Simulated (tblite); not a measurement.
Record of a relaxation.

Compound: C₂H₂BrCl₂ (doublet state).
Numbering: `[Cl:1][CH:2]([Cl:3])[CH:4][Br:5]` (hydrogens: H6 on C2; H7 on C4)

Computed with GFN2-xTB (tblite), gas phase: L-BFGS steps from a force-field or distance-geometry start until the largest atomic force falls under 0.01 eV/Å.

Step 0: E = -500.8628 eV, largest atomic force 1.379 eV/Å
```
atom  x, y, z in Å  |  force x, y, z in eV/Å
Cl1    -1.210    1.663   -0.168   -0.352   0.471   0.044
C2     -0.581    0.015   -0.250    1.319  -0.203   0.347
Cl3    -1.615   -1.090    0.688   -0.356  -0.170   0.196
C4      0.786   -0.004    0.328   -0.411   0.020  -0.075
Br5     2.219   -0.545   -0.690    0.039  -0.030  -0.059
H6     -0.606   -0.310   -1.288    0.022  -0.026  -0.098
H7      1.011    0.274    1.352   -0.261  -0.063  -0.354
```

Step 1: E = -500.8924 eV, largest atomic force 0.613 eV/Å
```
atom  x, y, z in Å  |  force x, y, z in eV/Å
Cl1    -1.215    1.670   -0.167   -0.264   0.287   0.049
C2     -0.562    0.012   -0.245    0.595  -0.146   0.020
Cl3    -1.621   -1.092    0.691   -0.260  -0.082   0.137
C4      0.780   -0.004    0.327    0.074  -0.040  -0.038
Br5     2.220   -0.545   -0.690    0.005  -0.010  -0.018
H6     -0.606   -0.310   -1.290    0.070   0.023   0.084
H7      1.007    0.273    1.347   -0.220  -0.032  -0.233
```

Step 2: E = -500.9055 eV, largest atomic force 0.301 eV/Å
```
atom  x, y, z in Å  |  force x, y, z in eV/Å
Cl1    -1.223    1.679   -0.166   -0.136   0.044   0.045
C2     -0.543    0.008   -0.244   -0.054  -0.016  -0.032
Cl3    -1.628   -1.095    0.695   -0.113   0.040   0.041
C4      0.781   -0.005    0.326    0.268  -0.088  -0.104
Br5     2.220   -0.545   -0.691    0.060  -0.018  -0.025
H6     -0.604   -0.309   -1.288    0.101   0.016   0.082
H7      1.000    0.272    1.340   -0.127   0.022  -0.007
```

Step 3: E = -500.9079 eV, largest atomic force 0.173 eV/Å
```
atom  x, y, z in Å  |  force x, y, z in eV/Å
Cl1    -1.226    1.681   -0.165   -0.090  -0.027   0.043
C2     -0.540    0.007   -0.244   -0.093   0.018   0.016
Cl3    -1.631   -1.095    0.697   -0.061   0.074   0.011
C4      0.785   -0.006    0.324    0.145  -0.059  -0.074
Br5     2.221   -0.546   -0.692    0.102  -0.031  -0.048
H6     -0.602   -0.309   -1.286    0.089   0.005   0.045
H7      0.997    0.272    1.339   -0.091   0.020   0.006
```

Step 4: E = -500.9102 eV, largest atomic force 0.138 eV/Å
```
atom  x, y, z in Å  |  force x, y, z in eV/Å
Cl1    -1.232    1.683   -0.163   -0.033  -0.094   0.039
C2     -0.538    0.006   -0.242   -0.060   0.035   0.043
Cl3    -1.636   -1.093    0.698   -0.004   0.099  -0.015
C4      0.791   -0.009    0.320   -0.046  -0.007  -0.006
Br5     2.225   -0.547   -0.694    0.120  -0.036  -0.058
H6     -0.598   -0.309   -1.284    0.057  -0.002   0.009
H7      0.992    0.273    1.337   -0.034   0.005  -0.012
```

Step 5: E = -500.9113 eV, largest atomic force 0.104 eV/Å
```
atom  x, y, z in Å  |  force x, y, z in eV/Å
Cl1    -1.236    1.682   -0.161   -0.012  -0.097   0.036
C2     -0.538    0.007   -0.241   -0.018   0.026   0.025
Cl3    -1.639   -1.090    0.699    0.011   0.092  -0.015
C4      0.793   -0.011    0.318   -0.094   0.008   0.011
Br5     2.229   -0.548   -0.695    0.080  -0.021  -0.033
H6     -0.595   -0.309   -1.283    0.034  -0.003  -0.004
H7      0.989    0.273    1.336   -0.001  -0.003  -0.020
```

Step 6: E = -500.9121 eV, largest atomic force 0.072 eV/Å
```
atom  x, y, z in Å  |  force x, y, z in eV/Å
Cl1    -1.239    1.680   -0.159   -0.005  -0.065   0.030
C2     -0.539    0.007   -0.240    0.022   0.005  -0.013
Cl3    -1.640   -1.086    0.699    0.007   0.061  -0.002
C4      0.794   -0.012    0.317   -0.067   0.007   0.010
Br5     2.233   -0.550   -0.698    0.007   0.004   0.013
H6     -0.592   -0.308   -1.282    0.010  -0.004  -0.016
H7      0.986    0.274    1.335    0.027  -0.008  -0.022
```

Step 7: E = -500.9124 eV, largest atomic force 0.042 eV/Å
```
atom  x, y, z in Å  |  force x, y, z in eV/Å
Cl1    -1.240    1.678   -0.158   -0.010  -0.032   0.025
C2     -0.539    0.008   -0.240    0.025  -0.005  -0.027
Cl3    -1.641   -1.083    0.699   -0.004   0.037   0.008
C4      0.793   -0.012    0.317   -0.018  -0.001   0.002
Br5     2.235   -0.550   -0.698   -0.024   0.014   0.030
H6     -0.591   -0.309   -1.282    0.003  -0.005  -0.023
H7      0.986    0.273    1.335    0.028  -0.007  -0.015
```

Step 8: E = -500.9126 eV, largest atomic force 0.047 eV/Å
```
atom  x, y, z in Å  |  force x, y, z in eV/Å
Cl1    -1.241    1.675   -0.156   -0.015  -0.003   0.019
C2     -0.539    0.008   -0.241    0.015  -0.011  -0.029
Cl3    -1.641   -1.081    0.699   -0.014   0.015   0.014
C4      0.792   -0.012    0.317    0.022  -0.007  -0.004
Br5     2.235   -0.550   -0.698   -0.031   0.015   0.032
H6     -0.590   -0.309   -1.282    0.001  -0.006  -0.027
H7      0.986    0.273    1.334    0.023  -0.003  -0.006
```

Step 9: E = -500.9127 eV, largest atomic force 0.036 eV/Å
```
atom  x, y, z in Å  |  force x, y, z in eV/Å
Cl1    -1.242    1.674   -0.155   -0.015   0.016   0.011
C2     -0.538    0.008   -0.242    0.001  -0.012  -0.021
Cl3    -1.642   -1.079    0.700   -0.017  -0.001   0.015
C4      0.792   -0.013    0.316    0.035  -0.008  -0.005
Br5     2.235   -0.549   -0.697   -0.019   0.009   0.021
H6     -0.589   -0.309   -1.283    0.000  -0.006  -0.025
H7      0.987    0.273    1.333    0.015   0.001   0.004
```

Step 10: E = -500.9128 eV, largest atomic force 0.021 eV/Å
```
atom  x, y, z in Å  |  force x, y, z in eV/Å
Cl1    -1.242    1.673   -0.154   -0.010   0.018   0.004
C2     -0.538    0.007   -0.243   -0.008  -0.008  -0.008
Cl3    -1.642   -1.077    0.700   -0.012  -0.007   0.009
C4      0.792   -0.013    0.316    0.019  -0.004  -0.001
Br5     2.235   -0.549   -0.696    0.002   0.001   0.005
H6     -0.589   -0.309   -1.284   -0.001  -0.004  -0.017
H7      0.988    0.273    1.333    0.009   0.003   0.008
```

Step 11: E = -500.9128 eV, largest atomic force 0.012 eV/Å
```
atom  x, y, z in Å  |  force x, y, z in eV/Å
Cl1    -1.243    1.673   -0.153   -0.004   0.011   0.001
C2     -0.537    0.007   -0.243   -0.007  -0.004  -0.001
Cl3    -1.643   -1.077    0.701   -0.006  -0.005   0.003
C4      0.792   -0.013    0.316    0.001   0.000   0.001
Br5     2.235   -0.549   -0.695    0.011  -0.002  -0.002
H6     -0.589   -0.309   -1.285   -0.001  -0.002  -0.008
H7      0.988    0.273    1.333    0.006   0.003   0.005
```

Step 12: E = -500.9129 eV, largest atomic force 0.011 eV/Å
```
atom  x, y, z in Å  |  force x, y, z in eV/Å
Cl1    -1.243    1.673   -0.153   -0.001   0.003   0.000
C2     -0.538    0.007   -0.243   -0.004  -0.002   0.002
Cl3    -1.643   -1.077    0.701   -0.002  -0.002   0.000
C4      0.792   -0.013    0.316   -0.007   0.001   0.001
Br5     2.235   -0.549   -0.695    0.011  -0.002  -0.002
H6     -0.589   -0.309   -1.285   -0.002   0.000  -0.002
H7      0.989    0.273    1.333    0.005   0.001   0.001
```

Step 13: E = -500.9129 eV, largest atomic force 0.006 eV/Å
```
atom  x, y, z in Å  |  force x, y, z in eV/Å
Cl1    -1.243    1.674   -0.153    0.001  -0.001   0.000
C2     -0.538    0.007   -0.243   -0.001   0.000   0.002
Cl3    -1.643   -1.077    0.701   -0.001   0.000  -0.002
C4      0.792   -0.013    0.316   -0.006   0.000   0.000
Br5     2.235   -0.549   -0.695    0.006  -0.001   0.001
H6     -0.589   -0.309   -1.285   -0.002   0.001   0.001
H7      0.989    0.273    1.333    0.003   0.001  -0.002
```

**Question.** Summarise the path.

**Answer.** The energy falls by 0.0501 eV from step 0 to step 13; nine tenths of that is first reached at step 3. It never rises by more than 0.2 meV. The largest force goes from 1.379 to 0.006 eV/Å. Among the bonds Cl1–C2 changes most, from 1.766 to 1.812 Å; the atoms move by 0.030 Å rms after alignment.

What follows is the cost of the whole relaxation. On Arm Neoverse V2, one thread, no GPU, on a shared host, this took under 0.1 s of wall time.
